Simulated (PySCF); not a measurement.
B3LYP has the VWN-RPA correlation part, as in Gaussian. 

```xyz
11

B      1.3150    -0.6029    -0.4038
C     -0.0412     0.1122    -0.1636
N      0.0404     1.4419     0.4210
N     -1.0953    -0.7157     0.4302
H      1.3207    -1.7757    -0.6285
H      2.3204     0.0257    -0.4837
H     -0.2212     0.2889    -1.2606
H      0.2640     1.3659     1.4070
H     -0.8541     1.9173     0.3640
H     -2.0200    -0.3767     0.1890
H     -1.0286    -1.6808     0.1291
```

Charge 0, multiplicity 1.

Task: Give the Mulliken and meta-Löwdin atomic charges from PySCF with B3LYP-D3(BJ)/def2-TZVP.

Result: 
```csv
atom,Mulliken (e),meta-Löwdin (e)
B1,-0.04,0.03
C2,0.15,0.02
N3,-0.47,-0.50
N4,-0.50,-0.53
H5,-0.02,0.00
H6,0.01,0.02
H7,0.08,0.12
H8,0.20,0.22
H9,0.19,0.21
H10,0.19,0.21
H11,0.21,0.22
```
